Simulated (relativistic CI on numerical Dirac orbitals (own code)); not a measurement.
## Hs XLV: q coefficients and field-shift factors

Computed by Dirac-Coulomb-Breit CI, separate exchange-only KLI orbitals for each configuration, derivatives by finite differences, unscaled Slater integrals, QED left out (own radial code, finite nucleus).

Configuration list (outside the closed core [Kr] 4d10 4f14): 5s2 5p2, 5s 5p3, 5s2 5p 5d, 5p4, 5s2 5d2, 5s2 5p 5f, 5s 5p2 5d, 5s2 5f2. Levels of other configurations are missing.

With x = (α/α₀)² − 1 an excitation energy changes as ω = ω₀ + qx; K = 2q/ω₀ is the relative enhancement. Terms are leading LS components, so labels can repeat. The field-shift factor is F = δν/δ⟨r²⟩ for the transition from the lowest level.

Lowest level 5s2 5p2 3P_0.

```
          Level  ω₀ (cm⁻¹)   q (cm⁻¹)     K  F (GHz/fm²)
   5s2 5p2 3P_1    1663305   2.83e+06   3.4        -4280
   5s2 5p2 1D_2    1691155  2.822e+06  3.34        -4270
   5s 5p3 3P°_2    2510915  3.072e+06  2.45       -21700
   5s 5p3 3D°_1    2614363  3.046e+06  2.33       -21100
5s2 5p 5d 3F°_2    2938803  2.907e+06  1.98        -4090
5s2 5p 5d 3D°_1    3060416  2.875e+06  1.88        -4550
5s2 5p 5d 3P°_2    3298588  3.218e+06  1.95        -4260
5s2 5p 5d 3F°_3    3303047  3.217e+06  1.95        -4030
   5s2 5p2 3P_2    3377318  5.654e+06  3.35        -8640
   5s2 5p2 1S_0    3440357  5.655e+06  3.29        -8630
 5s 5p2 5d 3D_1    3783399  3.165e+06  1.67       -21800
 5s 5p2 5d 3D_2    3809547  3.162e+06  1.66       -21700
 5s 5p2 5d 3D_3    4124243  3.473e+06  1.68       -21600
```

At this charge energies of transitions that change n are usually good to better than 1 %, and those within a shell (Δn = 0) to a few per cent.
